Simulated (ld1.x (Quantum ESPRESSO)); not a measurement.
**nobelium: TM pseudisation with PBE, scalar-relativistic reference atom.**

The input file (ld1.x (Quantum ESPRESSO) 7.5):

```
&input
   title='No', zed=102., rel=1, dft='PBE', iswitch=3,
   config='[Rn] 5f13 6d1 7s1.5 7p0',
   nld=3, rlderiv=2.85, eminld=-7.0, emaxld=5.0, deld=0.02
 /
 &inputp
   pseudotype=2, tm=.true., lloc=0,
   nlcc=.true., rcore=0.95,
   file_pseudopw='No.UPF', file_wfcaegen='ae.wfc', file_wfcncgen='nc.wfc', file_beta='beta', file_chi='chi'
 /
3
6P  2  1   6.00   0.00  2.60  2.60  0.0
6D  3  2   1.00   0.00  2.40  2.40  0.0
6S  1  0   2.00   0.00  1.35  1.35  0.0
 &test
   configts(1)='6s2 6p6 6d1 7s1.5 7p0'
 /
```

Command:

```bash
ld1.x < No.in > No.out
```

Resulting log (shortened: banner, matrices, multipoles, cross overlaps and the repeated all-electron block are left out):

```
Program LD1 v.7.5
     --------------------------- All-electron run ----------------------------

     No
     scalar relativistic calculation

     atomic number is102.00
     dft =PBE   lsd =0 sic =0 latt =0  beta=0.20 tr2=1.0E-14
     Exchange-correlation= PBE
                           (   1   4   3   4   0   0   0)
     mesh =1299 r(mesh) =  99.48702 a.u. xmin = -7.00 dx = 0.01250
     1 Ry =  13.60569312 eV, c = 137.03599908

     n l     nl                  e(Ry)          e(Ha)          e(eV)
     1 0     1S 1( 2.00)    -11060.4033     -5530.2017   -150484.4533
     2 0     2S 1( 2.00)     -2155.2997     -1077.6499    -29324.3466
     2 1     2P 1( 6.00)     -1709.7797      -854.8899    -23262.7384
     3 0     3S 1( 2.00)      -561.6508      -280.8254     -7641.6491
     3 1     3P 1( 6.00)      -440.9995      -220.4998     -6000.1039
     4 0     4S 1( 2.00)      -151.6163       -75.8081     -2062.8446
     4 1     4P 1( 6.00)      -112.4617       -56.2309     -1530.1197
     3 2     3D 1(10.00)      -354.0136      -177.0068     -4816.6008
     5 0     5S 1( 2.00)       -35.5422       -17.7711      -483.5767
     5 1     5P 1( 6.00)       -22.9293       -11.4646      -311.9686
     4 2     4D 1(10.00)       -79.3064       -39.6532     -1079.0190
     6 0     6S 1( 2.00)        -5.2861        -2.6431       -71.9214
     5 2     5D 1(10.00)       -11.4605        -5.7303      -155.9281
     4 3     4F 1(14.00)       -46.2123       -23.1062      -628.7508
     6 1     6P 1( 6.00)        -2.3858        -1.1929       -32.4609
     5 3     5F 1(13.00)        -1.0483        -0.5241       -14.2627
     6 2     6D 1( 1.00)        -0.3123        -0.1562        -4.2491
     7 0     7S 1( 1.50)        -0.5750        -0.2875        -7.8235
     7 1     7P 1( 0.00)        -0.2393        -0.1196        -3.2555

     final scf error:  7.1E-15 reached in  36 iterations

     Etot =  -73184.174050 Ry,  -36592.087025 Ha, -995721.413579 eV

     Ekin =   91093.420189 Ry,   45546.710095 Ha, 1239389.120618 eV
     Encl = -189891.261657 Ry,  -94945.630828 Ha,-2583602.232837 eV
     Eh   =   26757.284049 Ry,   13378.642024 Ha,  364051.395572 eV
     Exc  =   -1143.616631 Ry,    -571.808315 Ha,  -15559.696932 eV

     normalization and overlap integrals

     s(1S/1S) =  1.000000  <r> =   0.0116  <r2> =    0.0002  r(max) =   0.0066
     s(2S/2S) =  1.000000  <r> =   0.0486  <r2> =    0.0028  r(max) =   0.0408
     s(2P/2P) =  1.000000  <r> =   0.0469  <r2> =    0.0027  r(max) =   0.0360
     s(3S/3S) =  1.000000  <r> =   0.1258  <r2> =    0.0182  r(max) =   0.1165
     s(3P/3P) =  1.000000  <r> =   0.1329  <r2> =    0.0205  r(max) =   0.1225
     s(4S/4S) =  1.000000  <r> =   0.2698  <r2> =    0.0821  r(max) =   0.2592
     s(4P/4P) =  1.000000  <r> =   0.2959  <r2> =    0.0994  r(max) =   0.2830
     s(3D/3D) =  1.000000  <r> =   0.1216  <r2> =    0.0173  r(max) =   0.1003
     s(5S/5S) =  1.000000  <r> =   0.5445  <r2> =    0.3314  r(max) =   0.5221
     s(5P/5P) =  1.000000  <r> =   0.6208  <r2> =    0.4326  r(max) =   0.5916
     s(4D/4D) =  1.000000  <r> =   0.3056  <r2> =    0.1073  r(max) =   0.2830
     s(6S/6S) =  1.000000  <r> =   1.1927  <r2> =    1.5905  r(max) =   1.0915
     s(5D/5D) =  1.000000  <r> =   0.7146  <r2> =    0.5798  r(max) =   0.6538
     s(4F/4F) =  1.000000  <r> =   0.2945  <r2> =    0.1005  r(max) =   0.2435
     s(6P/6P) =  1.000000  <r> =   1.5305  <r2> =    2.6462  r(max) =   1.3331
     s(5F/5F) =  1.000000  <r> =   1.0182  <r2> =    1.2691  r(max) =   0.7788
     s(6D/6D) =  1.000000  <r> =   2.9581  <r2> =   10.6530  r(max) =   2.0908
     s(7S/7S) =  1.000000  <r> =   3.3867  <r2> =   12.9661  r(max) =   2.8937
     s(7P/7P) =  1.000000  <r> =   5.0823  <r2> =   29.3741  r(max) =   4.2632

     ------------------------ End of All-electron run ------------------------

     --------------------- Generating NC pseudopotential ---------------------

      Generating local pot.: lloc=0, matching radius rcloc =   1.3500

      Computing core charge for nlcc:

       r > 0.95 : true rho core
       r < 0.95 : rho core = a sin(br)/r    a=  47.62  b=   2.69

      Integrated core pseudo-charge :  27.35

      Wfc   6P  rcut= 2.586  Using Troullier-Martins method

      Wfc   6D  rcut= 2.399  Using Troullier-Martins method

     ------------------- End of pseudopotential generation -------------------

     Computing logarithmic derivative in   2.83998
     Computing logarithmic derivative in   2.83998
     Computing the partial wave expansion
       no projector for channel:   0
     R is outside the sphere for l=    1 j= 0.00
     R is outside the sphere for l=    2 j= 0.00

     ---------------------- Testing the pseudopotential ----------------------

     No
     scalar relativistic calculation

     atomic number is102.00   valence charge is 11.00
     dft =PBE   lsd =0 sic =0 latt =0  beta=0.20 tr2=1.0E-14
     mesh =1299 r(mesh) =  99.48702 xmin = -7.00 dx = 0.01250

     n l     nl             e AE (Ry)        e PS (Ry)    De AE-PS (Ry)
     1 0     6S   1( 2.00)       -5.28613       -5.28618        0.00005
     2 1     6P   1( 6.00)       -2.38583       -2.38583       -0.00000
     3 2     6D   1( 1.00)       -0.31230       -0.31230       -0.00000
     2 0     7S   1( 1.50)       -0.57501       -0.58352        0.00850  !
     3 1     7P   1( 0.00)       -0.23928       -0.24391        0.00463

     eps = 1.9E-15  iter = 17

     Etot =  -73184.174050 Ry,  -36592.087025 Ha, -995721.413579 eV
     Etotps =  -142.681786 Ry,     -71.340893 Ha,   -1941.284590 eV

     Ekin =      22.100493 Ry,      11.050246 Ha,     300.692524 eV
     Encl =    -148.621989 Ry,     -74.310995 Ha,   -2022.105177 eV
     Ehrt =      56.356207 Ry,      28.178104 Ha,     766.765262 eV
     Ecxc =     -77.509326 Ry,     -38.754663 Ha,   -1054.568106 eV
     (Ecc =     -61.508695 Ry,     -30.754347 Ha,    -836.868422 eV)
     Epseu=       4.992830 Ry,       2.496415 Ha,      67.930907 eV

     ---------------------- End of pseudopotential test ----------------------
```

ld1.x takes every shell without a wave as core, so the model core holds the 7s electrons as well and exchange and correlation see them twice. This cancels in the reference configuration, but the file is broken for other ones, and its errors say nothing about a proper core correction.

Generation and configuration tests took about 3.6 s on one core of a shared server CPU.
